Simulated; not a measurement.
All-electron atom: the polonium ion Po64+ in [Ar] 4s2 (not the ground configuration).

Calculated with a radial shooting solver on a logarithmic mesh with Libxc functionals: scalar-relativistic Kohn-Sham, PBE, spin-polarised, spherical densities, point nucleus.

Energy parts (hartree):
total: -17573.7504
kinetic: 20604.5360
electron-nucleus: -39845.1571
Hartree: 1881.2782
exchange-correlation: -214.4076

Orbitals (lengths in bohr, moments of r in powers of bohr; r(max) is where P^2 peaks; r(90%) holds 90 % of the orbital's charge):
orbital,occ.,eigenvalue (hartree),r(max),<r>,r(90%)
1s,2,-3616.025,0.009470,0.01553,0.0285
2s,2,-802.1981,0.05504,0.06487,0.101
2p,6,-711.8550,0.04603,0.05911,0.0963
3s,2,-310.4602,0.1501,0.1590,0.232
3p,6,-284.2395,0.1492,0.1587,0.236
4s,2,-160.9611,0.3032,0.3019,0.426

The highest occupied level is 4s at -4380.0 eV. Summed over all electrons, <r^2> = 0.4739 bohr^2, which gives a Langevin (diamagnetic) susceptibility term of -0.375 x 10^-6 cm^3/mol. The density falls to 0.001 e/bohr^3 at r = 0.73 bohr.

Run time: the run behind this took 0.11 s (wall time) on one thread (processor not recorded).
